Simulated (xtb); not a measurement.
Cl₄Se (SMILES Cl[Se](Cl)(Cl)Cl), singlet, at a GFN2-xTB geometry; xtb with GFN2-xTB.

A correct input:

xtb was given this input:
```
$ xtb mol.xyz --gfn 2 --chrg 0 --uhf 0 --json

# file mol.xyz
5

Se    -0.00300693     0.00470149     0.44248318
Cl     1.06172155    -1.32656609    -0.82096840
Cl     1.81230429     1.45883554     0.39654014
Cl    -1.05027581     1.30867012    -0.86332068
Cl    -1.81773616    -1.45034255     0.40278258
```

It converges to -21.43009 Eh.

Edit:
```diff
-$ xtb mol.xyz --gfn 2 --chrg 0 --uhf 0 --json
+$ xtb mol.xyz --gfn 2 --chrg 0 --uhf 1 --json
```

Q: What does the program do after this edit?

A: --uhf was given the multiplicity, not the number of unpaired electrons. The program accepts it and gives the same energy as the correct input, -21.43009 Eh, so here the slip does no harm.

Edit:
```diff
-Cl    -1.05027581     1.30867012    -0.86332068
+Cl   -1,05027581    1.30867012   -0.86332068
```

Q: What happens when this is run?

A: A coordinate of atom 4 has a decimal comma. The run ends without an error, but with the wrong result: -21.42987 Eh against -21.43009 Eh for the correct input (0.138 kcal/mol). Signs: gap 2.64 eV in place of 2.61 eV; gradient norm 0.008 Eh/bohr in place of 0.000 Eh/bohr.

Edit:
```diff
-$ xtb mol.xyz --gfn 2 --chrg 0 --uhf 0 --json
+$ xtb mol.xyz --gfn 3 --chrg 0 --uhf 0 --json
```

Q: What does the program do after this edit?

A: --gfn 3 names no method. The program accepts it and gives the same energy as the correct input, -21.43009 Eh, so here the slip does no harm.

Edit:
```diff
 # file mol.xyz
-5
+6
+Cl   -1.05027581    1.30867012   -0.86332068
```

Q: What does the program do after this edit?

A: The line of atom 4 was pasted twice. The program stops before any SCF cycle: `-1- Found *very* short distance of  0.000E+00 for Cl4-Cl5`.
